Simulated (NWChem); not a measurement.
## Atomisation of C2H4ClFOSi

```xyz
10

O     -2.6311     0.6119    -0.5570
C     -1.7157    -0.1469    -0.3818
C     -0.7395    -0.0532     0.7644
F     -1.1200     0.9190     1.6723
Si     1.0479     0.4230     0.2326
Cl     1.7937    -1.0630    -1.0177
H     -1.4953    -0.9966    -1.0816
H     -0.7023    -1.0401     1.2678
H      1.0175     1.7166    -0.4914
H      1.8774     0.5033     1.4589
```
Charge 0, spin multiplicity 1.

Program: NWChem. The geometry was optimised at B3LYP/def2-SVP, with no frequency check, so it may be a saddle point. It is one conformer; others weren't searched.

Basis set: def2-SVP. The atomisation energy is electronic alone: no zero-point, thermal, spin-orbit or counterpoise terms. No value is extrapolated to the basis-set limit. Free atoms are single determinants with multiplicities O 3, C 3, F 2, Si 3, Cl 2, H 2. Correlated methods freeze the same cores in atoms and molecule, 14 orbitals in all.

Costs are rough ratios of processor time within this set of runs, SCF included, with HF as 1. Costs are the molecule's.

B3LYP has NWChem's definition, with VWN1-RPA local correlation. GW and range-separated runs recompute their integrals, the others keep them in memory, which bears on the times. The structure started from a generated list of species. The stability of the SCF solutions was not checked. Open-shell Hartree-Fock references start from PBE0 orbitals; any time given for them includes that run.

```
method                        atomisation energy (kcal/mol)  relative cost
----------------------------  -----------------------------  -------------
TPSS                                                  910.0              4
HF                                                    641.3              1
LC-wPBE (omega 0.3 per bohr)                          915.5             10
B3LYP                                                   ___        under 3
PBE0                                                    ___        under 3
BP86                                                  930.5        under 3
PBE                                                   930.5        under 3
MP2                                                   867.6        under 3
```

Task: Fill in the missing entries.

Result: 
- B3LYP, atomisation energy (kcal/mol): 894.3
- PBE0, atomisation energy (kcal/mol): 903.9
